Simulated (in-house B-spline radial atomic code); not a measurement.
## Og II (Og+): 1s1 2s2 2p6 3s2 3p6 3d10 4s2 4p6 4d10 4f14 5s2 5p6 5d10 5f14 6s2 6p6 6d10 7s2 7p6 (with a hole in an inner shell)

Method: Dirac-Hartree-Fock, average of configuration, Fermi nucleus of rms radius 6.13519 fm. Calculated with a B-spline radial code for spherical atoms.

Effective charges: Z_r = [3n² - l(l+1)]/(2<r>) from the radius, Z_e = n√(-2ε) from the energy, and Slater's rules. Values are occupation-weighted means over j. An effective charge above Z reflects the relativistic contraction of the inner shells.

| shell | electrons | ε (eV) | <r> (bohr) | Z_r | Z_e | Slater |
| --- | --- | --- | --- | --- | --- | --- |
| 1s | 1 | -225510 | 0.008811 | 170.23 | 128.74 | 118.00 |
| 2s | 2 | -47562 | 0.03581 | 167.53 | 118.25 | 114.70 |
| 2p | 6 | -36696 | 0.03673 | 136.13 | 103.87 | 114.70 |
| 3s | 2 | -13095 | 0.09587 | 140.81 | 93.07 | 107.75 |
| 3p | 6 | -10129 | 0.1048 | 119.23 | 81.85 | 107.75 |
| 3d | 10 | -7653.6 | 0.1005 | 104.48 | 71.15 | 97.85 |
| 4s | 2 | -3943.6 | 0.2058 | 116.59 | 68.10 | 91.25 |
| 4p | 6 | -2955.5 | 0.2304 | 99.81 | 58.95 | 91.25 |
| 4d | 10 | -2054.1 | 0.2435 | 86.25 | 49.15 | 79.85 |
| 4f | 14 | -1390.3 | 0.2301 | 78.21 | 40.43 | 68.45 |
| 5s | 2 | -1132.1 | 0.4049 | 92.61 | 45.61 | 61.35 |
| 5p | 6 | -789.82 | 0.4643 | 78.61 | 38.10 | 61.35 |
| 5d | 10 | -459.37 | 0.5283 | 65.31 | 29.05 | 47.85 |
| 6s | 2 | -267.04 | 0.7981 | 67.66 | 26.58 | 29.35 |
| 5f | 14 | -196.43 | 0.6007 | 52.44 | 19.00 | 36.45 |
| 6p | 6 | -160.09 | 0.967 | 54.81 | 20.58 | 29.35 |
| 6d | 10 | -58.09 | 1.262 | 40.41 | 12.40 | 15.85 |
| 7s | 2 | -47.224 | 1.761 | 41.73 | 13.04 | 9.25 |
| 7p | 6 | -21.798 | 2.409 | 30.10 | 8.86 | 9.25 |

The least bound orbital is 7p3/2 at -17.15 eV, and it is also the most diffuse (<r> = 2.638 bohr). The part-filled 1s shell lies below the filled 7p shell in orbital energy.

Spin-orbit splittings of the orbital energies (j = l + 1/2 above j = l - 1/2 when positive): 2p 15300 eV, 3p 3759 eV, 3d 593.9 eV, 4p 1102 eV, 4d 168.2 eV, 4f 49.9 eV, 5p 327.7 eV, 5d 45.73 eV, 5f 10.77 eV, 6p 82.86 eV, 6d 8.164 eV, 7p 13.95 eV.

Run time: the calculation behind this needed 3 s of wall time on one thread (processor not recorded).
